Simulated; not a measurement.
Ideal-gas functions of CH$_{4}$OSSi, SMILES `O=CS[SiH3]` at 600 K and 1 bar, from a frequency run at PBE0-D4/def2-TZVP.

Molar mass 92.2 g/mol, point group Cs (symmetry number 1), electronic degeneracy 1, moments of inertia 74.304, 132.654, 200.899 u Å². Harmonic wavenumbers (cm⁻¹, unscaled): 132, 184, 224, 451, 508, 609, 646, 771, 900, 934, 940, 952, 1362, 1769, 2243, 2262, 2272, 2987.

Use S(trans) = R[1.5 ln M + 2.5 ln T − 1.1517]; rotational temperatures θ = 24.2544 K / I; S(rot) = R[ln(√π/σ · √(T³/θAθBθC)) + 1.5]; for each mode x = 1.438777 ν̃/T, S = R[x/(eˣ − 1) − ln(1 − e⁻ˣ)] and H = RT x/(eˣ − 1); 1 cm⁻¹ = 0.0119627 kJ/mol; R = 8.31446 J/(mol·K).

Question: By hand: the entropy, in J/(mol·K).

Answer: Translation 179.8. Rotation: θ = 0.3264, 0.1828, 0.1207 K, giving 117.5. Vibration, mode by mode: 17.91, 15.18, 13.58, 8.06, 7.17, 5.87, 5.46, 4.30, 3.36, 3.16, 3.12, 3.05, 1.40, 0.63, 0.25, 0.24, 0.23, 0.05, in all 93.0. Electronic 0.0. Sum 390.3 J/(mol·K).

Question: By hand: H − E and G − E in kJ/mol, counted from the electronic energy.

Answer: Zero-point energy ½ × 20146 × 0.0119627 = 120.5; thermal vibration 30.0; translation, rotation and pV give 4 RT = 20.0. H − E = 170.5 kJ/mol, and G − E = 170.5 − 600 × 390.3/1000 = -63.7 kJ/mol.

Vibration gives 24 % of the entropy, 17.9 J/(mol·K) of it from the mode under 150 cm⁻¹: soft modes count most, and the harmonic formula is weakest for them. The sum counts one conformer and one mirror image; others add a mixing term.

Wall-clock times of runs on this molecule (8 atoms): PBE0-D4/def2-TZVP relaxation, 38 s; PBE0-D4/def2-TZVP vibrational analysis, 1.9 min. They ran on 2 threads of Arm Neoverse V1. The hosts were shared, and the program was a development build.
